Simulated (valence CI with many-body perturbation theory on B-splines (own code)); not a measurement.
Mc49+ in brief

Method: relativistic CI+MBPT: six valence electrons over a frozen Dirac-Fock core [Kr] 4d10 4f14, radial functions for each j: 9 s, 9 p, 8 d, 6 f, 3 g, 1 h, with the one-electron correlation potential Σ1 (screened to all orders), the two-electron term Σ2, the three-electron term Σ3, Breit, model QED; selected single and double excitations, second order for the rest, scaled by the run's own slope (own B-spline code, finite nucleus).

No measured spectrum was set against this ion. As an estimate, large intervals hold to a few tenths of a per cent, small ones and those within an open d or f shell to about a per cent. The list stops below the first excitations out of the core. The start configuration was taken from a lighter ion of the sequence.

Levels are named by their leading jj configuration (3d3/2^4 stands for four electrons in 3d with j = 3/2), which in mixed levels can hold well under half, so a name can repeat and another be missing.

Rates and lifetimes use the calculated energies. Strong lines usually hold to 10 to 20 %, long lifetimes can be off by a factor of two.

(1) What is the ground level?

(2) How well does LS coupling describe the low levels?

(3) Where does the other parity begin?

(4) Among levels below 3172500 cm⁻¹, which E1 lines absorb most strongly from the ground level?

(5) What are the static dipole polarisabilities of the lowest levels?

Answers

(1) (5s^2 5p1/2^2 5p3/2^2) J=2, composition 67 % 5s²5p⁴ ³P + 32 % 5s²5p⁴ ¹D, g = 1.332.

(2) Among the lowest 14 levels the leading LS term, summed over configurations, holds 52 % on average. For single configurations the figures are 52 % in LS and 99 % in jj coupling. Terms mix most in the J = 3 level at 1468900 cm⁻¹, where the leading one holds 28 %.

(3) At (5s^2 5p1/2^2 5p3/2 5d3/2) J=2, 1438200 cm⁻¹.

(4) to (5s^2 5p1/2^2 5p3/2 5d5/2) J=3 at 5.070 nm, f = 0.975; to (5s^2 5p1/2^2 5p3/2 5d5/2) J=2 at 5.265 nm, f = 0.270; to (5s^2 5p1/2^2 5p3/2 5d3/2) J=1 at 6.817 nm, f = 0.0311.

(5) (5s^2 5p1/2^2 5p3/2^2) J=2 0.0374; (5s^2 5p1/2^2 5p3/2^2) J=0 0.0373 bohr³, of which the core gives 0.00672.

The calculation behind this took 9.2 min (wall time) on one thread of Intel Xeon at 2.3 GHz. The host was shared with other jobs.
